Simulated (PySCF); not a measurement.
**Structure from 2D NMR**

Compound of formula C4H8F3P3. Correlations simulated from computed shifts and the bond graph:

HSQC (one-bond C–H):
```csv
δH,δC
3.97,42.6
3.21,55.2
2.30,23.6
```

COSY cross peaks (H two or three bonds apart, from the bond graph; peaks can be absent where the dihedral angle is near 90°):
```csv
δH,δH
3.21,2.30
2.86,2.30
```

HMBC (two and three bonds, from the bond graph):
```csv
δH,δC
3.97,133.8
3.21,23.6
2.86,"55.2, 23.6"
2.30,55.2
```

Carbons without hydrogens: δ 133.8.

Computational details: GFN2-xTB structure, GIAO PBE0/pcSseg-1 shieldings, in PySCF (in vacuum, one conformer, non-relativistic Hamiltonian, averaged over atoms made equivalent by symmetry, fast rotation or ring inversion).

Shifts are taken against calculated references (same method and geometry level): ¹H and ¹³C against TMS.

Exchangeable hydrogens are left out of these lists.

Q: Assemble the structure.

A: `FC(F)(F)C/P=P/CCP`.

Atom-mapped SMILES (the numbers label the heavy atoms): `[F:1][C:2]([F:3])([F:4])[CH2:5]/[P:6]=[P:7]/[CH2:8][CH2:9][PH2:10]`; H(Xn) means a hydrogen on atom n.

- δC 133.8 is C2, a CF3 carbon.
- δC 55.2 is C8, an sp3 CH2 bonded to P (δH 3.21).
- δC 42.6 is C5, an sp3 CH2 bonded to P (δH 3.97).
- δC 23.6 is C9, an sp3 CH2 bonded to P (δH 2.30).
- HMBC from δH 3.97 reaches the proton-free carbon C2.
- COSY links 3.21–2.30, 2.86–2.30.

The data come from this structure; uniqueness wasn't tested.

Shifts are as computed. Against solution values, carbons near 30 ppm lie about +3 ppm off and those near 130 ppm about +5 ppm. Of 1211 compounds with measured shifts, 218 miss one by over three times the rms of a fit or turn the order of signals round; such compounds aren't used in these exercises.

Time and hardware: the PBE0/pcSseg-1 NMR shielding run behind this (18 atoms in its input) took 61 s of wall time on one thread of Arm Neoverse V1, with a peak memory of 1 GiB. The host was shared with other jobs.
